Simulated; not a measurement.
The numbers below are computed, except where a source is named.
All-electron atom: neutral livermorium in [Rn] 5f14 6d10 7s1.75 7p4 6f0.25 (fractional occupations, a model configuration).

Level of theory: scalar-relativistic Kohn-Sham, LDA (Slater exchange, Perdew-Wang correlation), spin-polarised, spherical densities, finite nucleus; open shells are filled with parallel spins first (spin-orbit coupling, left out, can overturn this in heavy ions); Fermi nuclear charge, rms radius 6.12 fm (estimated from 0.836 A^(1/3) + 0.57 fm) (a radial shooting solver on a logarithmic mesh with Libxc functionals).

Energy parts (eV):
| part | energy |
|---|---|
| total | -1404662.41 |
| kinetic | 1922263.15 |
| electron-nucleus | -3800130.76 |
| Hartree | 492434.33 |
| exchange-correlation | -19229.12 |

Orbitals (lengths in bohr, moments of r in powers of bohr; <r^-3> diverges for s and p1/2):
orbital  occ.  eigenvalue (eV)      <r^-3>      <r^4>      <r^2>
1s up       1        -211844.2           -  4.928e-08  0.0001235
1s down     1        -211844.2           -  4.928e-08  0.0001235
2s up       1        -43932.77           -  5.836e-06   0.001786
2s down     1        -43932.76           -  5.836e-06   0.001786
2p up       3        -32112.15      138200  7.703e-06   0.001944
2p down     3        -32112.13      138200  7.703e-06   0.001944
3s up       1        -11888.12           -  0.0002101    0.01173
3s down     1        -11888.10           -  0.0002101    0.01173
3p up       3        -8751.498       36960  0.0003328    0.01457
3p down     3        -8751.482       36960  0.0003328    0.01457
3d up       5        -6988.035        3062  0.0002726    0.01255
3d down     5        -6988.021        3062  0.0002726    0.01255
4s up       1        -3466.765           -   0.003900    0.05231
4s down     1        -3466.744           -   0.003900    0.05231
4p up       3        -2453.561       10900   0.006680    0.06807
4p down     3        -2453.539       10900   0.006680    0.06807
4d up       5        -1784.303       855.6   0.008153    0.07359
4d down     5        -1784.280       855.6   0.008153    0.07359
4f up       7        -1181.609       200.9   0.007231    0.06586
4f down     7        -1181.587       200.9   0.007231    0.06586
5s up       1        -941.0909           -    0.05457     0.1986
5s down     1        -941.0547           -    0.05457     0.1986
5p up       3        -599.4970        3217     0.1039     0.2724
5p down     3        -599.4579        3218     0.1039     0.2724
5d up       5        -351.9769       225.8     0.1738     0.3461
5d down     5        -351.9289       225.8     0.1737     0.3460
6s up       1        -193.7104           -     0.8568     0.7864
6s down     1        -193.6196           -     0.8563     0.7862
5f up       7        -128.1822       40.67     0.3606     0.4733
5f down     7        -128.1210       40.68     0.3603     0.4731
6p up       3         -96.9086       713.5      2.154      1.230
6p down     3         -96.7839       714.4      2.143      1.227
6d up       5         -28.8570       33.62      8.012      2.251
6d down     5         -28.5098       34.04      7.768      2.222
7s up       1         -24.0633           -      26.76      4.262
7s down  0.75         -23.2571           -      26.20      4.211
7p up       3          -7.4803       70.81      150.7      9.738
7p down     1          -6.4788       69.39      168.7      10.15
6f up    0.25          -0.1872  0.00002399    3103000       1606
6f down     0          -0.1703  0.00002365    3205000       1629

The highest occupied level is 6f up at -0.187 eV. The density falls to 0.001 e/bohr^3 at r = 4.80 bohr. Summed over all electrons, <r^2> = 494.0 bohr^2, which gives a Langevin (diamagnetic) susceptibility term of -391 x 10^-6 cm^3/mol.

Timing: the run behind this needed 0.68 s on one thread (processor not recorded).
